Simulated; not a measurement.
Isolated molecules relaxed with PBE0-D4/def2-TZVP; ΔE leaves out vibrations. CBS: MP2 limit from def2 TZ/QZ plus the TZ coupled-cluster correction, frozen cores. This one scheme is used for every species. Elements past krypton have def2 core potentials. For In outer-core shells are correlated without core-valence functions, which leaves a few kJ/mol of doubt a bond. Each species was taken in one conformer, which may not be the lowest. Close contacts that the SMILES don't draw, and that count in the energies: In···S 2.82 Å in `CS[CH](O)[InH2]`.

Reaction (redistribution): `CS[CH](O)[InH2]` + SiH₄ → `[InH3]` + `CSC(O)[SiH3]`

`CS[CH](O)[InH2]`:

Cartesian coordinates in Å:
```
C -0.226 -1.470 -1.169
S -1.150 -0.180 -0.318
C 0.218 1.057 -0.005
O -0.230 2.361 -0.155
In 0.343 0.283 2.024
H 0.094 -1.119 -2.152
H -0.892 -2.324 -1.290
H 0.640 -1.782 -0.584
H 1.016 0.785 -0.704
H -0.501 2.504 -1.071
H 1.322 -1.124 2.195
H -0.632 1.010 3.229
```

SiH₄:

Z-matrix (Å, degrees):
```
Si
H 1 1.485
H 1 1.485 2 109.5
H 1 1.485 2 109.5 3 -120.0
H 1 1.485 2 109.5 3 120.0
```

`[InH3]`:

Z-matrix (Å, degrees):
```
In
H 1 1.724
H 1 1.724 2 120.0
H 1 1.724 2 120.0 3 -180.0
```

`CSC(O)[SiH3]`:

```xyz
13

C    -1.538   -1.168    1.392
S    -1.220   -0.562   -0.273
C     0.359    0.232   -0.036
O     0.197    1.420    0.731
Si    1.092    0.577   -1.759
H    -1.545   -0.340    2.099
H    -0.798   -1.914    1.686
H    -2.525   -1.634    1.378
H     1.008   -0.480    0.494
H     1.065    1.816    0.859
H     2.221    1.530   -1.565
H     0.073    1.198   -2.639
H     1.611   -0.675   -2.367
```

```
          species  CCSD(T)/CBS(def2) energy (Eh)
`CS[CH](O)[InH2]`                     -743.03204
             SiH₄                     -291.46306
         `[InH3]`                     -191.56739
   `CSC(O)[SiH3]`                     -842.92382
```

Q: Work out ΔE.

A: ΔE = (-191.56739) + (-842.92382) − (-743.03204) − (-291.46306) = 0.00389 Eh = +0.11 eV.

Largest T1 diagnostic among the species: 0.014.

From PBE to PBE0 (25 % exact exchange), in def2-TZVPP and without D4, ΔE moves by −0.07 eV. In def2-TZVPP, CCSD(T) changes the Hartree–Fock value by +0.23 eV (the triples alone add +0.05 eV) and MP2 changes it by +0.27 eV.

Wall times of runs on species here (4 to 13 atoms): PBE0-D4/def2-TZVPP single point (4 runs), 0.45 to 4.8 s each on 2 to 4 threads, plus one NVIDIA H100 GPU for one of the runs; CCSD(T)/def2-TZVPP single point (4 runs), 1 s to 3.7 min each on 2 to 4 threads, plus one NVIDIA H100 GPU for one of the runs; PBE0-D4/def2-TZVP vibrational analysis (2 runs), 9 to 30 s each on 2 threads; PBE0-D4/def2-TZVP relaxation (4 runs), 2 to 43 s each on 2 to 4 threads, plus one NVIDIA H100 GPU for one of the runs. They ran on AMD EPYC 7R13 or Arm Neoverse V2 (where recorded). Some hosts and some GPUs were shared, and the program was a development build.
